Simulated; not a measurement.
CH2BClF: structure from calculated spectroscopic constants

These gas-phase data were calculated for one isomer of CH2BClF at B3LYP-D3(BJ)/6-311G** (harmonic, unscaled wavenumbers; equilibrium rotational constants with average atomic masses):

| Item | Value |
| --- | --- |
| rotational constants | 15.97, 3.41, 2.81 GHz |
| all wavenumbers above 1500 cm⁻¹ | 3195, 2635 |

Candidates:

(1) `FB[CH]Cl`, a doublet
(2) `[CH2]B(F)Cl`, a doublet

Question: Assign the data to one candidate and say why.

Answer: Candidate (1). The band at 2635 cm⁻¹ lies where the B–H stretch is expected; (2) has no mode between 2350 and 2900 cm⁻¹.

The same quantities for all candidates:

```tsv
	rotational constants (GHz)	wavenumbers above 1500 cm⁻¹	E above the lowest, B3LYP-D3(BJ)/6-311G** (kcal/mol)
(1)	15.97, 3.41, 2.81	3195, 2635	31.5
(2)	9.41, 4.608, 3.093	3236, 3139	0.0
```

Harmonic stretches to hydrogen usually lie a few per cent above observed fundamentals. Each candidate is one conformer. Open shells are spin-unrestricted. Programs: an electronic-structure code.

Run times: 4 timed runs behind this (inputs of 6 atoms) took 9 to 24 s of wall time each, on 2 threads of Intel Xeon 6975P-C (Granite Rapids). Launch command: `dft run input.yaml --threads 2 --pin off --max-ram 4350MiB --events-out events.jsonl --progress --plain --runs-dir runs`. The hosts were shared, and the program was a development build.
